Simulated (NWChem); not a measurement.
System: C4H4N2; SMILES C(#N)C(=C=C)N

Excerpt of the output:

```
             Northwest Computational Chemistry Package (NWChem) 7.3.0
             --------------------------------------------------------

                             Geometry "geometry" -> ""
                             -------------------------

 Output coordinates in angstroms (scale by  1.889725989 to convert to a.u.)

  No.       Tag          Charge          X              Y              Z
 ---- ---------------- ---------- -------------- -------------- --------------
    1 C                    6.0000     0.81725400    -2.26003700     0.00888400
    2 C                    6.0000     0.23427900    -1.09299200     0.02516600
    3 C                    6.0000    -0.35842400     0.08914500    -0.00664000
    4 N                    7.0000    -1.75473600     0.31279500    -0.08891500
    5 C                    6.0000     0.45798000     1.27463200    -0.04159900
    6 N                    7.0000     1.10461900     2.24147400    -0.04137400
    7 H                    1.0000     1.12758600    -2.76123400     0.92613900
    8 H                    1.0000     1.02863600    -2.78528000    -0.92332800
    9 H                    1.0000    -2.28599400    -0.53064400     0.10155100
   10 H                    1.0000    -2.06449100     1.06854000     0.51561700

 Effective nuclear repulsion energy (a.u.)     184.4055946667

                                 NWChem DFT Module
                                 -----------------

 Summary of "ao basis" -> "ao basis" (spherical)
 ------------------------------------------------------------------------------
       Tag                 Description            Shells   Functions and Types
 ---------------- ------------------------------  ------  ---------------------
 C                           6-31g*                  6       14   3s2p1d
 N                           6-31g*                  6       14   3s2p1d
 H                           6-31g*                  2        2   2s

 in cosmo_initialize ...
 calling solv_data for solv:toluene

 solvent parameters
 solvname_short: toluene
 solvname_long:  toluene
 dielec:        2.3741
 dielecinf:     2.2383
 nonaqueous SMD model solvent descriptors
 dielec:        2.3741
 sola:          0.0000
 solb:          0.1400
 solc:          0.8570
 solg:         40.2000
 solh:          0.0000
 soln:          1.4961

          ---------------
          -cosmo- solvent
          ---------------
 Cosmo: York-Karplus, doi: 10.1021/jp992097l
 dielectric constant -eps-     =   2.37
 screen = (eps-1)/(eps    )    =   0.57879
 surface charge correction     = lagrangian

   van der Waals surface
 --------------------------

 ---------- ATOMIC COORDINATES (A.U.) ------------ VDWR(ANG.) --
     1    1.54438612   -4.27085065    0.01678833     1.850
     2    0.44272311   -2.06545539    0.04755684     1.850
     3   -0.67732315    0.16845962   -0.01254778     1.850
     4   -3.31597022    0.59109684   -0.16802499     1.890
     5    0.86545671    2.40870522   -0.07861071     1.850
     6    2.08742723    4.23577167   -0.07818552     1.890
     7    2.13082857   -5.21797565    1.75014894     1.200
     8    1.94384018   -5.26341600   -1.74483692     1.200
     9   -4.31990227   -1.00277176    0.19190356     1.200
    10   -3.90132230    2.01924781    0.97437485     1.200
 number of segments per atom =        128
 number of   points per atom =        128
 atom (   nspa,  nppa )
 ----------------------
    1 (     70,     0 )       0
    2 (     52,     0 )       0
    3 (     26,     0 )       0
    4 (     75,     0 )       0
    5 (     46,     0 )       0
    6 (     94,     0 )       0
    7 (     53,     0 )       0
    8 (     56,     0 )       0
    9 (     46,     0 )       0
   10 (     45,     0 )       0
 number of -cosmo- surface points =      563
 molecular surface =    126.948 angstrom**2
 molecular volume  =    100.680 angstrom**3
 -lineq- algorithm             =   0
 -bem- low  level              =   3
 -bem- from -octahedral-
 gaussian surface charge width =   4.50000
 degree of switching           =   1.00000
 switching function tolerance  =   0.00010
 atomic radii =
 --------------
    1  6.000  1.850
    2  6.000  1.850
    3  6.000  1.850
    4  7.000  1.890
    5  6.000  1.850
    6  7.000  1.890
    7  1.000  1.200
    8  1.000  1.200
    9  1.000  1.200
   10  1.000  1.200
 ...... end of -cosmo- initialization ......

 nat:                    10
 ixmem:                  5529
 calling mnsol_interface()
 G(SMD-CDS) energy (kcal/mol)  =     0.995
 SMD-CDS SASA (angstrom**2)    =   148.358

            General Information
            -------------------
          SCF calculation type: DFT
          Wavefunction type:  closed shell.
          No. of atoms     :    10
          No. of electrons :    42
           Alpha electrons :    21
            Beta electrons :    21
          Charge           :     0
          Spin multiplicity:     1
          Use of symmetry is: off; symmetry adaption is: off
          Maximum number of iterations: 150
          AO basis - number of functions:    92
                     number of shells:    44
          Convergence on energy requested:  1.00D-06
          Convergence on density requested:  1.00D-05
          Convergence on gradient requested:  5.00D-04

              XC Information
              --------------
                         B3LYP Method XC Potential
                     Hartree-Fock (Exact) Exchange  0.200
                        Slater Exchange Functional  0.800 local
                    Becke 1988 Exchange Functional  0.720 non-local
              Lee-Yang-Parr Correlation Functional  0.810
                  VWN I RPA Correlation Functional  0.190 local

             Grid Information
             ----------------
          Grid used for XC integration:  medium
          Radial quadrature: Mura-Knowles
          Angular quadrature: Lebedev.
          Tag              B.-S. Rad. Rad. Pts. Rad. Cut. Ang. Pts.
          ---              ---------- --------- --------- ---------
          C                   0.70       49          11.0       434
          N                   0.65       49          12.0       434
          H                   0.35       45          12.0       434
          Grid pruning is: on
          Number of quadrature shells:   474
          Spatial weights used:  Erf1

      Superposition of Atomic Density Guess
      -------------------------------------

 Sum of atomic energies:        -261.22142324

      Non-variational initial energy
      ------------------------------

 Total energy =    -264.450016
 1-e energy   =    -716.906097
 2-e energy   =     268.050486
 HOMO         =      -0.228336
 LUMO         =      -0.008501

   convergence    iter        energy       DeltaE   RMS-Dens  Diis-err
 ---------------- ----- ----------------- --------- --------- ---------
     COSMO gas phase
 d= 0,ls=0.0,diis     1   -264.1084696401 -4.49D+02  2.10D-02  9.97D-01
 d= 0,ls=0.0,diis     2   -263.7698824720  3.39D-01  1.51D-02  3.91D+00
 d= 0,ls=0.0,diis     3   -264.2242185061 -4.54D-01  2.68D-03  1.22D-01
 d= 0,ls=0.0,diis     4   -264.2358324188 -1.16D-02  1.02D-03  1.72D-02
 d= 0,ls=0.0,diis     5   -264.2376643153 -1.83D-03  3.12D-04  1.42D-03
  Resetting Diis
 d= 0,ls=0.0,diis     6   -264.2378171160 -1.53D-04  1.34D-04  1.47D-04
 d= 0,ls=0.0,diis     7   -264.2378354482 -1.83D-05  7.19D-05  1.72D-05
 d= 0,ls=0.0,diis     8   -264.2378308121  4.64D-06  5.14D-05  5.59D-05
 d= 0,ls=0.0,diis     9   -264.2378373748 -6.56D-06  7.16D-06  7.43D-07
 d= 0,ls=0.0,diis    10   -264.2378374486 -7.38D-08  2.57D-06  1.07D-07

   convergence    iter        energy       DeltaE   RMS-Dens  Diis-err
 ---------------- ----- ----------------- --------- --------- ---------
     COSMO solvation phase
 d= 0,ls=0.0,diis     1   -264.2442424920 -6.41D-03  1.50D-03  2.29D-03
 d= 0,ls=0.0,diis     2   -264.2443685352 -1.26D-04  5.85D-04  5.57D-03
 d= 0,ls=0.0,diis     3   -264.2449622681 -5.94D-04  1.98D-04  3.08D-04
 d= 0,ls=0.0,diis     4   -264.2449891968 -2.69D-05  7.66D-05  6.80D-05
 d= 0,ls=0.0,diis     5   -264.2449970496 -7.85D-06  2.58D-05  9.06D-06
 d= 0,ls=0.0,diis     6   -264.2449982323 -1.18D-06  4.75D-06  1.74D-07
 d= 0,ls=0.0,diis     7   -264.2449982541 -2.18D-08  1.60D-06  2.42D-08

         Total DFT energy =     -264.244998254088
      One electron energy =     -720.728853379819
           Coulomb energy =      309.039027329441
    Exchange-Corr. energy =      -36.924133177677
 Nuclear repulsion energy =      184.405594666660

             COSMO energy =       -0.036633692693

 Numeric. integr. density =       42.000000436894

                                COSMO-SMD solvation results
                                ---------------------------

             internal energy in gas <Psi(g)|H|Psi(g)> =      -264.237837448615
         internal energy in solvent <Psi(s)|H|Psi(s)> =      -264.236989160334
                               delta internal energy  =         0.000848288281 (    0.53 kcal/mol)
   total free energy in solvent <Psi(s)|H+V/2|Psi(s)> =      -264.246583786406
 polarization energy contribution <Psi(s)|V/2|Psi(s)> =        -0.009594626072 (   -6.02 kcal/mol)
    total free energy in solvent including G(SMD-CDS) =      -264.244998254088
                       G(SMD-CDS) energy contribution =         0.001585532318 (    0.99 kcal/mol)
     1 M fixed-concentration free energy of solvation =        -0.007160805473 (   -4.49 kcal/mol)

                       DFT Final Molecular Orbital Analysis
                       ------------------------------------

 Vector   19  Occ=2.000000D+00  E=-3.240071D-01
              MO Center= -1.6D-01,  9.9D-01, -1.1D-01, r^2= 3.5D+00
   Bfn.  Coefficient  Atom+Function         Bfn.  Coefficient  Atom+Function
  ----- ------------  ---------------      ----- ------------  ---------------
    75      0.353678   6 N  pz               47     -0.318549   4 N  pz
    61      0.263119   5 C  pz               51     -0.245923   4 N  pz
    79      0.215624   6 N  pz               33     -0.169044   3 C  pz
    65      0.148954   5 C  pz               48      0.117545   4 N  s
    37     -0.112795   3 C  pz               46      0.098531   4 N  py

 Vector   20  Occ=2.000000D+00  E=-2.912075D-01
              MO Center=  4.8D-01, -1.4D+00,  1.4D-02, r^2= 2.4D+00
   Bfn.  Coefficient  Atom+Function         Bfn.  Coefficient  Atom+Function
  ----- ------------  ---------------      ----- ------------  ---------------
     3      0.355627   1 C  px               17      0.342111   2 C  px
     7      0.251314   1 C  px               21      0.201865   2 C  px
     4      0.177903   1 C  py               18      0.178059   2 C  py
     8      0.128897   1 C  py               22      0.117833   2 C  py
    73     -0.113985   6 N  px               60      0.110093   5 C  py

 Vector   21  Occ=2.000000D+00  E=-2.304844D-01
              MO Center= -5.6D-01, -2.4D-01, -8.2D-02, r^2= 3.3D+00
   Bfn.  Coefficient  Atom+Function         Bfn.  Coefficient  Atom+Function
  ----- ------------  ---------------      ----- ------------  ---------------
    47     -0.371951   4 N  pz               19      0.349838   2 C  pz
    51     -0.331676   4 N  pz               23      0.257451   2 C  pz
    33      0.256553   3 C  pz               37      0.175634   3 C  pz
    75     -0.154655   6 N  pz               48      0.151548   4 N  s
    88      0.124736   8 H  s                86     -0.118813   7 H  s

 Vector   22  Occ=0.000000D+00  E=-3.006335D-02
              MO Center=  3.3D-01,  1.3D-02,  1.5D-03, r^2= 4.1D+00
   Bfn.  Coefficient  Atom+Function         Bfn.  Coefficient  Atom+Function
  ----- ------------  ---------------      ----- ------------  ---------------
    23      0.382929   2 C  pz               19      0.370062   2 C  pz
    79      0.321904   6 N  pz               37     -0.299314   3 C  pz
    75      0.297304   6 N  pz               88      0.282552   8 H  s
    86     -0.277355   7 H  s                33     -0.272707   3 C  pz
    65     -0.246263   5 C  pz               61     -0.235726   5 C  pz

 Vector   23  Occ=0.000000D+00  E=-2.303465D-02
              MO Center=  3.1D-01, -5.9D-01,  6.3D-03, r^2= 4.6D+00
   Bfn.  Coefficient  Atom+Function         Bfn.  Coefficient  Atom+Function
  ----- ------------  ---------------      ----- ------------  ---------------
    48      0.495651   4 N  s                 7     -0.417286   1 C  px
    21      0.339403   2 C  px                3     -0.317878   1 C  px
    17      0.282617   2 C  px               77     -0.233718   6 N  px
    90     -0.219643   9 H  s                73     -0.213871   6 N  px
    92     -0.204927  10 H  s                 8     -0.203133   1 C  py

 Vector   24  Occ=0.000000D+00  E= 4.986962D-02
              MO Center=  5.6D-01,  6.0D-01, -1.8D-02, r^2= 3.9D+00
   Bfn.  Coefficient  Atom+Function         Bfn.  Coefficient  Atom+Function
  ----- ------------  ---------------      ----- ------------  ---------------
    64      0.355937   5 C  py               77      0.350592   6 N  px
    62     -0.343084   5 C  s                22      0.335437   2 C  py
    60      0.313847   5 C  py               20      0.307997   2 C  s
    36      0.309071   3 C  py               48     -0.305898   4 N  s
     7     -0.304294   1 C  px               63     -0.305096   5 C  px

     Multipole analysis of the density
     ---------------------------------

     L   x y z        total         alpha         beta         nuclear
     -   - - -        -----         -----         ----         -------
     0   0 0 0     -0.000000    -21.000000    -21.000000     42.000000

     1   1 0 0     -1.080028     -0.692564     -0.692564      0.305100
     1   0 1 0     -1.616865     -1.692591     -1.692591      1.768317
     1   0 0 1      0.550991      0.631877      0.631877     -0.712763

     2   2 0 0    -23.979739    -98.192559    -98.192559    172.405378
     2   1 1 0     -4.806230      2.577638      2.577638     -9.961505
     2   1 0 1     -2.235630     -0.312627     -0.312627     -1.610375
     2   0 2 0    -27.642187   -192.856541   -192.856541    358.070895
     2   0 1 1      1.021584      2.188379      2.188379     -3.355173
     2   0 0 2    -25.475659    -16.431535    -16.431535      7.387412
```

Level: B3LYP/6-31G* (spherical d), SMD on the gas-phase geometry. Coordinates come from a B3LYP/6-31G* (spherical d) optimisation. Solvent: toluene.

Question: Reconstruct the input file.

Answer: One answer among several that fit: the input that was run:
```
start job
memory heap 200 mb stack 900 mb global 1100 mb
geometry units angstroms noautosym nocenter noautoz
  C      0.817254    -2.260037     0.008884
  C      0.234279    -1.092992     0.025166
  C     -0.358424     0.089145    -0.006640
  N     -1.754736     0.312795    -0.088915
  C      0.457980     1.274632    -0.041599
  N      1.104619     2.241474    -0.041374
  H      1.127586    -2.761234     0.926139
  H      1.028636    -2.785280    -0.923328
  H     -2.285994    -0.530644     0.101551
  H     -2.064491     1.068540     0.515617
end
basis spherical
  * library 6-31g*
end
dft
  xc b3lyp
  iterations 150
end
cosmo
  do_cosmo_smd true
  solvent toluene
end
task dft energy
```
